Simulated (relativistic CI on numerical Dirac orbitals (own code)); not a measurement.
# Electric-dipole transitions in Ac¹⁶⁺

Method of calculation: Dirac-Coulomb-Breit CI, KLI orbitals optimised for each configuration, model QED, unscaled Slater integrals (own radial code, finite nucleus).

Configuration list (outside the closed core [Kr] 4d10 4f14): 5s²5p⁶5d⁵, 5s²5p⁶5d⁴5f, 5s²5p⁵5d⁶, 5s²5p⁶5d⁴6s, 5s²5p⁶5d⁴5g, 5s²5p⁶5d⁴6p, 5s5p⁶5d⁶, 5s²5p⁵5d⁵5f, 5s²5p⁶5d³5f6s, 5s²5p⁶5d³6s6p, 5s²5p⁶5d⁴6d, 5s²5p⁵5d⁵5g, 5s5p⁶5d⁵5f, 5s²5p⁶5d⁴7s, 5s²5p⁶5d³6s², 5s²5p⁶5d²5f6s², 5s²5p⁶5d²5g6s², 5s²5p⁶5d²6s²6p, 5s²5p⁶5d³6p², 5s²5p⁶5d²5f6p², 5s²5p⁶5d²6s6p², 5s²5p⁶5d²5g6p², 5s²5p⁶5d²6p³, 5p⁶5d⁷, 5p⁵5d⁸. Double excitations out of closed p, d and f shells are left out; levels of such configurations are missing from the list, as are those of other unlisted configurations, and high levels can miss mixing partners. These lack a partner that the ground configuration has and come out too high: 5s²5p⁵5d⁵5f, 5s²5p⁵5d⁵5g.

```tsv
λ vac (Å)	Lower	Upper	A (s⁻¹)	log gf	S velocity/length
102.36	5s²5p⁶5d⁵ ⁴P5/2 [1]	5s²5p⁶5d⁴5f ⁴D°7/2 [324]	1.92e+10	-0.62	0.73
102.44	5s²5p⁶5d⁵ ⁴P5/2 [1]	5s²5p⁶5d⁴5f ⁴D°7/2 [320]	6.45e+10	-0.09	0.76
102.58	5s²5p⁶5d⁵ ⁴P5/2 [1]	5s²5p⁶5d⁴6p ²D°3/2 [317]	4.75e+10	-0.52	0.88
102.59	5s²5p⁶5d⁵ ⁴P5/2 [1]	5s²5p⁶5d⁴6p ⁴D°3/2 [316]	4.91e+10	-0.51	0.83
105.24	5s²5p⁶5d⁵ ⁶S5/2 [2]	5s²5p⁶5d⁴5f ²P°3/2 [349]	3.24e+10	-0.67	0.67
105.37	5s²5p⁶5d⁵ ⁶S5/2 [2]	5s²5p⁵5d⁶ ²F°7/2 [347]	1.60e+10	-0.67	0.72
105.47	5s²5p⁶5d⁵ ⁴D3/2 [4]	5s²5p⁶5d⁴6p ²D°3/2 [392]	3.78e+10	-0.60	0.76
105.76	5s²5p⁶5d⁵ ⁴G11/2 [5]	5s²5p⁶5d⁴5f ²H°9/2 [388]	2.01e+10	-0.47	0.75
106.44	5s²5p⁶5d⁵ ⁴G11/2 [5]	5s²5p⁶5d⁴5f ²G°9/2 [375]	2.36e+10	-0.40	0.73
106.44	5s²5p⁶5d⁵ ⁴G9/2 [6]	5s²5p⁶5d⁴6p ⁴D°7/2 [389]	2.40e+10	-0.49	0.73
106.50	5s²5p⁶5d⁵ ⁴G9/2 [6]	5s²5p⁶5d⁴5f ²H°9/2 [388]	1.74e+10	-0.53	0.74
106.64	5s²5p⁶5d⁵ ⁶S5/2 [2]	5s²5p⁶5d⁴5f ⁴D°7/2 [324]	5.02e+10	-0.16	0.75
106.73	5s²5p⁶5d⁵ ⁶S5/2 [2]	5s²5p⁶5d⁴5f ⁴D°7/2 [320]	1.17e+11	0.20	0.75
106.82	5s²5p⁶5d⁵ ⁴D3/2 [4]	5s²5p⁶5d⁴5f ⁴D°3/2 [369]	4.27e+10	-0.53	0.71
107.33	5s²5p⁶5d⁵ ⁶S5/2 [2]	5s²5p⁶5d⁴5f ²F°7/2 [307]	1.66e+10	-0.64	0.75
107.49	5s²5p⁶5d⁵ ⁴G7/2 [3]	5s²5p⁶5d⁴6p ²D°5/2 [353]	3.05e+10	-0.50	0.72
107.59	5s²5p⁶5d⁵ ⁴G7/2 [3]	5s²5p⁶5d⁴6p ²F°7/2 [350]	1.65e+10	-0.64	0.74
107.75	5s²5p⁶5d⁵ ⁴G7/2 [3]	5s²5p⁵5d⁶ ²F°7/2 [347]	2.52e+10	-0.45	0.80
107.95	5s²5p⁶5d⁵ ⁴D3/2 [4]	5s²5p⁶5d⁴5f ²P°3/2 [349]	4.77e+10	-0.48	0.68
108.03	5s²5p⁶5d⁵ ⁶S5/2 [2]	5s²5p⁶5d⁴6p ²F°5/2 [294]	3.22e+10	-0.47	0.79
108.10	5s²5p⁶5d⁵ ⁴G7/2 [3]	5s²5p⁶5d⁴5f ⁴F°9/2 [340]	1.66e+10	-0.54	0.74
108.28	5s²5p⁶5d⁵ ⁴D5/2 [7]	5s²5p⁶5d⁴5f ²D°5/2 [364]	6.02e+10	-0.20	0.68
108.33	5s²5p⁶5d⁵ ⁴P5/2 [1]	5s²5p⁶5d⁴5f ⁴G°7/2 [218]	1.46e+10	-0.69	0.86
108.43	5s²5p⁶5d⁵ ⁴P5/2 [1]	5s²5p⁶5d⁴6p ⁴P°5/2 [215]	6.02e+10	-0.20	0.79
108.49	5s²5p⁶5d⁵ ⁴G11/2 [5]	5s²5p⁶5d⁴5f ⁴F°9/2 [340]	1.38e+11	0.39	0.66
108.56	5s²5p⁶5d⁵ ⁴D3/2 [4]	5s²5p⁶5d⁴5f ²D°3/2 [338]	3.38e+10	-0.62	0.71
108.69	5s²5p⁶5d⁵ ⁴P5/2 [1]	5s²5p⁶5d⁴5f ²F°7/2 [212]	1.66e+10	-0.63	0.74
108.88	5s²5p⁶5d⁵ ⁴G11/2 [5]	5s²5p⁶5d⁴6p ²H°11/2 [331]	3.31e+10	-0.15	0.79
108.90	5s²5p⁶5d⁵ ⁴G7/2 [3]	5s²5p⁶5d⁴5f ²H°9/2 [325]	2.93e+10	-0.28	0.79
108.94	5s²5p⁶5d⁵ ⁴G11/2 [5]	5s²5p⁵5d⁶ ²H°11/2 [330]	1.76e+10	-0.42	0.79
109.07	5s²5p⁶5d⁵ ⁴G7/2 [3]	5s²5p⁶5d⁴5f ⁴D°7/2 [324]	2.77e+10	-0.40	0.71
109.16	5s²5p⁶5d⁵ ⁴G7/2 [3]	5s²5p⁶5d⁴5f ⁴D°7/2 [320]	3.89e+10	-0.25	0.68
109.18	5s²5p⁶5d⁵ ⁴D5/2 [7]	5s²5p⁶5d⁴5f ⁴F°5/2 [351]	3.91e+10	-0.38	0.70
109.22	5s²5p⁶5d⁵ ⁴D5/2 [7]	5s²5p⁶5d⁴5f ²P°3/2 [349]	7.26e+10	-0.28	0.72
109.26	5s²5p⁶5d⁵ ⁴G9/2 [6]	5s²5p⁶5d⁴5f ⁴F°9/2 [340]	4.40e+10	-0.10	0.64
109.29	5s²5p⁶5d⁵ ⁴G11/2 [5]	5s²5p⁶5d⁴5f ²H°9/2 [325]	2.25e+10	-0.39	0.71
109.31	5s²5p⁶5d⁵ ⁴P5/2 [1]	5s²5p⁶5d⁴5f ⁴D°7/2 [205]	1.26e+10	-0.74	0.86
109.50	5s²5p⁶5d⁵ ²F7/2 [9]	5s²5p⁶5d⁴5f ²D°5/2 [364]	7.26e+10	-0.11	0.70
109.64	5s²5p⁶5d⁵ ⁴G11/2 [5]	5s²5p⁶5d⁴6p ²I°13/2 [318]	1.30e+10	-0.48	0.78
109.82	5s²5p⁶5d⁵ ⁴G11/2 [5]	5s²5p⁶5d⁴5f ²G°9/2 [314]	6.30e+10	0.06	0.71
110.08	5s²5p⁶5d⁵ ⁴G9/2 [6]	5s²5p⁶5d⁴5f ²H°9/2 [325]	2.96e+10	-0.27	0.69
110.08	5s²5p⁶5d⁵ ⁴G7/2 [3]	5s²5p⁶5d⁴5f ⁴F°9/2 [302]	1.38e+10	-0.60	0.84
116.42	5s²5p⁶5d⁵ ²I13/2 [16]	5s²5p⁶5d⁴5f ²L°15/2 [328]	2.34e+10	-0.12	0.78
117.48	5s²5p⁶5d⁵ ⁴G11/2 [5]	5s²5p⁶5d⁴5f ⁴L°13/2 [204]	1.77e+10	-0.29	0.74
118.96	5s²5p⁶5d⁵ ⁴P5/2 [1]	5s²5p⁶5d⁴5f ⁴G°7/2 [96]	1.25e+10	-0.67	0.81
```

Terms are leading LS components. Brackets give the number of a level in order of energy, since labels repeat. The list gives strong lines, with weight on those to low levels, among the lowest 400 of 11439 levels, so that lines to higher ones, which can be the strongest, are missing. Levels whose partners in the same complex of configurations lie outside the list can be far off, and so can their lines. Rates are taken at the computed energies, electric ones in the length gauge. A velocity-to-length ratio far from 1 marks an uncertain rate.

At this charge energies of transitions that change n are usually good to better than 1 %, and those within a shell (Δn = 0) to a few per cent. Terms inside the open d or f shell come out 10 to 20 % too wide with unscaled integrals.

LS names give the leading component of a level, which can be under half, so a name can repeat, a term be missing and a line seem to break the LS rules.

Cost: the calculation behind this needed 20 s of wall time on one thread of Arm Neoverse V1. The host was shared with other jobs.
